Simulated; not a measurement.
Telling isomers of C2H5BF− apart by their spectra

These gas-phase data were calculated for one isomer of C2H5BF− at B3LYP-D3(BJ)/def2-SVPD (harmonic, unscaled wavenumbers; equilibrium rotational constants with average atomic masses):

| Property | Result |
| --- | --- |
| rotational constants | 27.6, 3.754, 3.572 GHz |
| all wavenumbers above 1500 cm⁻¹ | 3127, 3055, 3006, 2246, 2205, 1643 |

Candidates:

(1) `C=C[BH2-]F`, a singlet
(2) `C/C=[BH-]\F`, a singlet
(3) `C=[B-](C)F`, a singlet

Problem. Which candidate do the data belong to?

Solution. Candidate (1). 3 modes lie between 2750 and 3290 cm⁻¹, one for each C–H bond, while (2) has 4, (3) has 5.

The same quantities for all candidates:

```
     rotational constants (GHz)         wavenumbers above 1500 cm⁻¹  E above the lowest, B3LYP-D3(BJ)/def2-SVPD (kcal/mol)
(1)          27.6, 3.754, 3.572  3127, 3055, 3006, 2246, 2205, 1643                                                    8.8
(2)         17.34, 4.893, 3.909  3054, 3032, 2880, 2874, 2406, 1506                                                    9.6
(3)          8.816, 7.89, 4.275        3117, 3057, 3054, 2999, 2957                                                    0.0
```

Each candidate is one conformer. Programs: an electronic-structure code.

Run times: 6 timed runs behind this (inputs of 9 atoms) needed 12 to 59 s of wall time each (median 43 s), on 2 threads of Arm Neoverse V2. Launch command: `dft run input.yaml --threads 2 --pin off --max-ram 4350MiB --events-out events.jsonl --progress --plain --runs-dir runs`. The hosts were shared with other jobs. The program was a development build.
